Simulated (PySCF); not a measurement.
# [Sm(CO)2]3+ at several levels of theory

Computed with PySCF 2.14.0 (density fitting, no spin-orbit coupling) at the geometry relaxed with PBE:

```xyz
5
[Sm(CO)2]3+ (singlet in the valence; each metal's 4f electrons, 5 of them, lie in its core potential, out of spins and levels)
Sm   -0.0484    1.2259    0.0000
C     0.0083   -0.2107    2.2257
O     0.0320   -0.8107    3.1792
C     0.0083   -0.2107   -2.2257
O     0.0320   -0.8107   -3.1792
```

```
level                                                 basis    state  HOMO (eV)  gap (eV)  charge on Sm1 (e)  population of f-type functions on Sm1 (polarisation alone where 4f lies in the core)  dipole about the centre of mass (D)  largest force component (eV/Å)
  PBE     Sm lcecp-1-SVP with ECP51, C def2-SVP, O def2-SVP  singlet     -25.71      4.96               2.33                                                                                  0.02                                 1.51                            0.01
 TPSS                                              the same  singlet     -25.87      5.33               2.40                                                                                  0.02                                 1.71                            0.33
M06-L                                              the same  singlet     -26.02      5.80               2.50                                                                                  0.02                                 2.07                            1.24
wB97X                                              the same  singlet     -29.95     12.43               2.48                                                                                  0.02                                 2.30                            1.96
  PBE  Sm lcecp-1-TZVP with ECP51, C def2-TZVP, O def2-TZVP  singlet     -25.61      4.93               2.40                                                                                  0.01                                 1.48                            0.54
```

In the lcecp rows the 4f levels are missing from HOMO and gap, and the state counts the valence alone.

Charges are Mulliken's, which hang on the basis. The relaxation used the grid (50, 194), these runs (75, 302) or, all-electron (x2c bases, spin-free X2C Hamiltonian), (99, 590).

(1) What does r2SCAN with Sm lcecp-1-SVP with ECP51, C def2-SVP, O def2-SVP give here?

An lcecp potential fixes the number of 4f electrons, so in runs with it no electron can move into or out of that shell.

## Answers

(1) state singlet, HOMO (eV) -26.15, gap (eV) 5.79, charge on Sm1 (e) 2.44, population of f-type functions on Sm1 (polarisation alone where 4f lies in the core) 0.02, dipole about the centre of mass (D) 1.94, largest force component (eV/Å) 1.16. Time: 3.6 s on 2 threads of Arm Neoverse V2 (shared host), from an already converged density.
